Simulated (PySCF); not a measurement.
# ThN: frontier orbitals

PBE0 at R = 1.854 Å; PySCF, spin-free X2C with a Gaussian nucleus, basis sets Th ANO-RCC-VDZP, N ANO-RCC-VDZP. State: doublet, about 0.4 electrons in the 5f shell (Mulliken). Only the outer orbitals are listed, counted within each symmetry.

```csv
spin,orbital,occ.,ε (eV),on Th (%),main shells (%)
α,16σ,1,-26.19,80,"79 Th p, 16 N s"
α,9π,1,-24.58,99,99 Th p
α,9π,1,-24.58,99,99 Th p
α,17σ,1,-15.36,36,"63 N s, 15 Th p, 13 Th d"
α,10π,1,-6.52,46,"54 N p, 38 Th d"
α,10π,1,-6.52,46,"54 N p, 38 Th d"
α,18σ,1,-5.69,44,"48 N p, 31 Th d, 9 Th p"
α,19σ,1,-4.82,98,"82 Th s, 11 Th p"
α,5δ,0,-2.08,100,97 Th d
α,5δ,0,-2.08,100,97 Th d
α,11π,0,-1.25,96,"63 Th p, 23 Th d, 9 Th f"
β,16σ,1,-26.13,79,"78 Th p, 16 N s"
β,9π,1,-24.40,99,99 Th p
β,9π,1,-24.40,99,99 Th p
β,17σ,1,-15.46,36,"63 N s, 16 Th p, 12 Th d"
β,10π,1,-6.56,42,"58 N p, 33 Th d"
β,10π,1,-6.56,42,"58 N p, 33 Th d"
β,18σ,1,-5.69,39,"54 N p, 26 Th d, 8 Th p"
β,19σ,0,-2.73,99,"85 Th s, 8 Th p"
β,5δ,0,-1.47,100,98 Th d
β,5δ,0,-1.47,100,98 Th d
```

Q: Which are the highest filled and the lowest empty level, where do they sit, and how wide is the gap?

A: Highest filled α 19σ at -4.82 eV (in %: 82 Th s, 11 Th p); lowest empty β 19σ at -2.73 eV (in %: 85 Th s, 8 Th p); the gap at PBE0 is 2.09 eV.

| Property | Result |
| --- | --- |
| bond order (Mayer) | 3.31 |
| ⟨S²⟩ | 0.759 |
| charge on Th (Mulliken, basis-dependent) | 0.21 |
| charge on Th (Löwdin, basis-dependent) | 0.13 |
| dipole moment (positive dipole means Th(−)N(+)) | -5.28 D |
| polarisability along the bond | 93.8 bohr³ |
| polarisability across the bond | 115.5 bohr³ |

These are scalar-relativistic numbers at best; spin–orbit coupling would shift them, the dissociation energy most. The state is the lowest single determinant that the PBE0 search found; with open d or f shells the true ground state can be another one.
